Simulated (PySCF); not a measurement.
# From a computed spectrum to the compound

A species of 7 atoms with charge 1 has these harmonic modes (PBE0, small Gaussian bases with core potentials, PySCF 2.14.0):

| cm⁻¹ | km/mol | symmetry |
| --- | --- | --- |
| 92 | 0.0 | a2 |
| 143 | 6.7 | b1 |
| 334 | 31.4 | a1 |
| 342 | 0.2 | a1 |
| 369 | 19.7 | b2 |
| 494 | 53.6 | b1 |
| 551 | 5.0 | b2 |
| 607 | 12.8 | a1 |
| 795 | 96.1 | b2 |
| 824 | 0.0 | a2 |
| 889 | 184.2 | a1 |
| 962 | 47.4 | b2 |
| 1178 | 527.4 | a1 |
| 1966 | 115.3 | b2 |
| 1980 | 570.3 | a1 |

Task: Which species is it, and in which structure?

Result: [Sm(ox)]+ (singlet in the valence; each metal's 4f electrons, 5 of them, lie in its core potential, out of spins and levels):
```xyz
7

Sm    0.0000    0.0000   -1.0195
O     1.2538    0.0000    0.5862
O    -1.2538    0.0000    0.5862
C     0.7849    0.0000    1.8754
C    -0.7849    0.0000    1.8754
O     1.4467    0.0000    2.8486
O    -1.4467    0.0000    2.8486
```
Ideal gas at 298.15 K and 1 bar: S = 359.2 J/(mol K), Cp = 93.8 J/(mol K), H − H(0 K) = 18.7 kJ/mol (rigid rotor, harmonic modes, spin degeneracy alone, that of the 4f electrons in the core included). An lcecp potential fixes the number of 4f electrons, so in runs with it no electron can move into or out of that shell.
 Other answers can fit too; this one was computed.

The PySCF run behind this (7 atoms in its input) took 2.5 min of wall time on 2 threads of Arm Neoverse N1. The host was shared with other jobs.
